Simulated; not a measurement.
Isolated molecules relaxed with PBE0-D4/def2-TZVP; ΔE leaves out vibrations. CBS: MP2 limit from def2 TZ/QZ plus the TZ coupled-cluster correction, frozen cores. Functionals use def2-TZVPP. Elements past krypton have def2 core potentials. For Mg, W outer-core shells are correlated without core-valence functions, which leaves a few kJ/mol of doubt a bond. One conformer a species, not always the lowest.

`C[O][Mg][O][SiH3]` + `C[N]=[W]([OH])(=[N]C)[O]C` → `C[N]=[W](=[N]C)([O]C)[O]C` + `[OH][Mg][O][SiH3]`  (substitution at a C–O bond)

```csv
species,PBE energy (Eh)
`C[O][Mg][O][SiH3]`,-681.43823
`C[N]=[W]([OH])(=[N]C)[O]C`,-447.28204
`C[N]=[W](=[N]C)([O]C)[O]C`,-486.53491
`[OH][Mg][O][SiH3]`,-642.18718
```

Question: Work out ΔE.

Answer: ΔE = (-486.53491) + (-642.18718) − (-681.43823) − (-447.28204) = -0.00182 Eh = -0.05 eV. CCSD(T)/CBS gives -0.08 eV.

Largest T1 diagnostic among the species: 0.018.

Leaving LDA and LC-ωPBE aside and taking each functional with its dispersion term where it has one, the values, not all of them listed here, spread over 0.03 eV, from BLYP-D4 to r2SCAN0-D4. In def2-TZVPP, CCSD(T) changes the Hartree–Fock value by −0.07 eV (the triples alone add −0.02 eV) and MP2 changes it by −0.09 eV.

Wall-clock times of runs on species here (8 to 21 atoms): BLYP-D4/def2-TZVPP single point (4 runs), 1.4 to 12 s each on 4 threads, plus one NVIDIA H100 GPU for 2 of the runs; PBE0-D4/def2-TZVP vibrational analysis (2 runs), 53 s to 2.2 min each on 4 threads. They ran on AMD EPYC 7R13 or Arm Neoverse V1. The hosts and some GPUs were shared, so the times are rough. The program was a development build.
